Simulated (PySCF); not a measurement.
Cl$_{2}$Sr, charge +2, triplet, geometry from GFN2-xTB of the parent state (such geometries of metal compounds can be far from the true shape) (a state made from the parent by changing its charge; the spin is typed, not shown lowest) (core potentials on Sr); BLYP/def2-SVP in PySCF.

Here is a job for PySCF.
```python
from pyscf import gto, scf, dft

mol = gto.Mole()
mol.atom = '''
    Sr    0.42538366   -0.91903218    0.19248417
    Cl    0.49296414    1.27448702   -1.17433119
    Cl   -1.44382173    0.77982020    0.74407246
'''
mol.basis = 'def2-svp'
mol.ecp = {'Sr': 'def2-svp'}
mol.charge = 2
mol.spin = 2
mol.verbose = 4
mol.build()

mf = dft.ROKS(mol)
mf.xc = 'blyp'
mf.kernel()
mf.analyze()
```

The log (banner, timings and long lists left out):

```
PySCF version 2.14.0

[INPUT] verbose = 4
[INPUT] num. atoms = 3
[INPUT] num. electrons = 42
[INPUT] charge = 2
[INPUT] spin (= nelec alpha-beta = 2S) = 2
[INPUT] symmetry False subgroup None
[INPUT] Mole.unit = angstrom
[INPUT] Symbol           X                Y                Z      unit          X                Y                Z       unit  Magmom
[INPUT]  1 Sr     0.425383660000  -0.919032180000   0.192484170000 AA    0.803858615265  -1.736719119862   0.363742364614 Bohr   0.0
[INPUT]  2 Cl     0.492964140000   1.274487020000  -1.174331190000 AA    0.931567213832   2.408431417113  -2.219164328635 Bohr   0.0
[INPUT]  3 Cl    -1.443821730000   0.779820200000   0.744072460000 AA   -2.728427642396   1.473646604404   1.406093166231 Bohr   0.0

nuclear repulsion = 124.78960613256
number of shells = 25
number of NR pGTOs = 121
number of NR cGTOs = 59
basis = def2-svp
ecp = {'Sr': 'def2-svp'}

******** <class 'pyscf.dft.roks.ROKS'> ********
method = ROKS
initial guess = minao
damping factor = 0
level_shift factor = 0
DIIS = <class 'pyscf.scf.diis.CDIIS'>
diis_start_cycle = 1
diis_space = 8
diis_damp = 0
SCF conv_tol = 1e-09
SCF conv_tol_grad = None
SCF max_cycles = 50
direct_scf = True
direct_scf_tol = 1e-13
num. doubly occ = 20  num. singly occ = 2
XC library pyscf.dft.libxc version 7.1.2
    S. Lehtola, C. Steigemann, M. J. T. Oliveira, and M. A. L. Marques,  SoftwareX 7, 1–5 (2018)
XC functionals = blyp
    A. D. Becke,  Phys. Rev. A 38, 3098 (1988)
    C. Lee, W. Yang, and R. G. Parr,  Phys. Rev. B 37, 785 (1988)
    B. Miehlich, A. Savin, H. Stoll, and H. Preuss,  Chem. Phys. Lett. 157, 200 (1989)
radial grids:
    Treutler-Ahlrichs [JCP 102, 346 (1995); DOI:10.1063/1.469408] (M4) radial grids

becke partition: Becke, JCP 88, 2547 (1988); DOI:10.1063/1.454033
pruning grids: <function nwchem_prune>
grids dens level: 3
symmetrized grids: False
atomic radii adjust function: <function treutler_atomic_radii_adjust>
small_rho_cutoff = 0
Set gradient conv threshold to 3.16228e-05
tot grids = 59672
init E= -938.682563021222
  HOMO = -0.139184405885307  LUMO = -0.00410760504428964  gap/eV = 3.67563
cycle= 1 E= -946.661333801523  delta_E= -7.98  |g|= 2.33  |ddm|= 2.84
  HOMO = -0.812962868253479  LUMO = -0.673407226539577  gap/eV = 3.79750
cycle= 2 E= -928.227107103605  delta_E= 18.4  |g|= 3.83  |ddm|= 7.55
  HOMO = -1.05584863133381  LUMO = -0.458103548995371  gap/eV = 16.26547
cycle= 3 E= -949.64618403805  delta_E= -21.4  |g|= 1.13  |ddm|= 7.06
  HOMO = -0.729519480494709  LUMO = -0.385381627252251  gap/eV = 9.36447
cycle= 4 E= -950.044980919502  delta_E= -0.399  |g|= 0.209  |ddm|= 1.16
  HOMO = -0.67610999398417  LUMO = -0.441934418299469  gap/eV = 6.37224
cycle= 5 E= -950.064369941462  delta_E= -0.0194  |g|= 0.122  |ddm|= 0.391
  HOMO = -0.671298316513308  LUMO = -0.441616824166017  gap/eV = 6.24995
cycle= 6 E= -949.988934565476  delta_E= 0.0754  |g|= 0.36  |ddm|= 0.495
  HOMO = -0.672113675091516  LUMO = -0.441897170930133  gap/eV = 6.26451
cycle= 7 E= -950.050850822564  delta_E= -0.0619  |g|= 0.178  |ddm|= 0.624
  HOMO = -0.669825395704901  LUMO = -0.444023730590433  gap/eV = 6.14438
cycle= 8 E= -950.067260693715  delta_E= -0.0164  |g|= 0.0637  |ddm|= 0.132
  HOMO = -0.666278973778311  LUMO = -0.446410990577533  gap/eV = 5.98291
cycle= 9 E= -950.069585198751  delta_E= -0.00232  |g|= 0.0215  |ddm|= 0.112
  HOMO = -0.666539302190174  LUMO = -0.446027731400576  gap/eV = 6.00043
cycle= 10 E= -950.069587718889  delta_E= -2.52e-06  |g|= 0.021  |ddm|= 0.0104
  HOMO = -0.666594223829414  LUMO = -0.446096852636796  gap/eV = 6.00004
cycle= 11 E= -950.06973019223  delta_E= -0.000142  |g|= 0.0143  |ddm|= 0.0072
  HOMO = -0.666562200754633  LUMO = -0.446048922577977  gap/eV = 6.00047
cycle= 12 E= -950.069848391276  delta_E= -0.000118  |g|= 0.00341  |ddm|= 0.0126
  HOMO = -0.666619495214523  LUMO = -0.446081647729867  gap/eV = 6.00114
cycle= 13 E= -950.069855792767  delta_E= -7.4e-06  |g|= 0.000145  |ddm|= 0.00441
  HOMO = -0.666637937905836  LUMO = -0.446066516160086  gap/eV = 6.00205
cycle= 14 E= -950.069855805252  delta_E= -1.25e-08  |g|= 2.44e-05  |ddm|= 0.000407
  HOMO = -0.666637421822507  LUMO = -0.446066432383305  gap/eV = 6.00204
cycle= 15 E= -950.069855805902  delta_E= -6.5e-10  |g|= 1.21e-05  |ddm|= 0.000249
  HOMO = -0.666636341830941  LUMO = -0.446067008967996  gap/eV = 6.00200
Extra cycle  E= -950.069855802081  delta_E= 3.82e-09  |g|= 7.82e-05  |ddm|= 0.000239
converged SCF energy = -950.069855802081
**** SCF Summaries ****
Total Energy =                        -950.069855802081406
Nuclear Repulsion Energy =             124.789606132559925
One-electron Energy =                -1550.641518064808679
Two-electron Energy =                  475.782056130167462
Two-electron Coulomb Energy =          536.071513655757144
DFT Exchange-Correlation Energy =      -60.289457525589661
HOMO-LUMO gap [eV] =                     6.001997260707474
**** MO energy ****
                Roothaan           | alpha              | beta
MO #1   energy= -101.172725819465  | -101.175686273555  | -101.169765365375  occ= 2
MO #2   energy= -101.172700218637  | -101.175660836663  | -101.169739600611  occ= 2
MO #3   energy= -9.63562800699981  | -9.63827875944944  | -9.6329772545503   occ= 2
MO #4   energy= -9.63561382936472  | -9.63826477376174  | -9.63296288496908  occ= 2
MO #5   energy= -7.47011419522226  | -7.47505601199329  | -7.46517237855296  occ= 2
MO #6   energy= -7.47008148705973  | -7.47499840982196  | -7.4651645643133   occ= 2
MO #7   energy= -7.47006498913108  | -7.47476270088592  | -7.46536727741487  occ= 2
MO #8   energy= -7.47004982382642  | -7.47473585445969  | -7.46536379330351  occ= 2
MO #9   energy= -7.4628626053672   | -7.46451610868938  | -7.46120910204453  occ= 2
MO #10  energy= -7.46284329589949  | -7.46449605895128  | -7.46119053284769  occ= 2
MO #11  energy= -1.93865115897813  | -1.93869543460342  | -1.93860688335287  occ= 2
MO #12  energy= -1.27811553893417  | -1.27997028818141  | -1.27626078968746  occ= 2
MO #13  energy= -1.26653078284589  | -1.26720648357791  | -1.26585508214861  occ= 2
MO #14  energy= -1.26234461585031  | -1.2623997549889   | -1.26228947671174  occ= 2
MO #15  energy= -1.15902930517072  | -1.17514054656925  | -1.14291806377211  occ= 2
MO #16  energy= -1.14177077597141  | -1.15957350274934  | -1.12396804918441  occ= 2
MO #17  energy= -0.760715932298794 | -0.778737140630531 | -0.742694724135795 occ= 2
MO #18  energy= -0.726999787984559 | -0.74677463649532  | -0.707224939470948 occ= 2
MO #19  energy= -0.722286382820574 | -0.730840667019138 | -0.713732098592432 occ= 2
MO #20  energy= -0.713518657547509 | -0.721273148426748 | -0.705764165870705 occ= 2
MO #21  energy= -0.703311205836405 | -0.724567807493792 | -0.682054627055197 occ= 1
MO #22  energy= -0.666636341830941 | -0.689150651994308 | -0.644122045958635 occ= 1
MO #23  energy= -0.446067008967996 | -0.446382283963403 | -0.445751733972461 occ= 0
MO #24  energy= -0.418692207738475 | -0.419375245824148 | -0.418009169650061 occ= 0
MO #25  energy= -0.418009729859136 | -0.418784614227641 | -0.417234832295243 occ= 0
MO #26  energy= -0.417872161958347 | -0.419233457533733 | -0.416510866404269 occ= 0
MO #27  energy= -0.393511641221981 | -0.394063282119612 | -0.39296000032257  occ= 0
MO #28  energy= -0.384287745909225 | -0.385115802538504 | -0.383459688217745 occ= 0
MO #29  energy= -0.331784879106792 | -0.332669791733132 | -0.330899966479761 occ= 0
MO #30  energy= -0.302155080259112 | -0.304361957211809 | -0.299948198633551 occ= 0

WARN: System has nonzero charge 2; the dipole moment is origin-dependent.
Location of origin: [0. 0. 0.]

Dipole moment(X, Y, Z, Debye):  2.25414, -4.86743,  1.01841
```
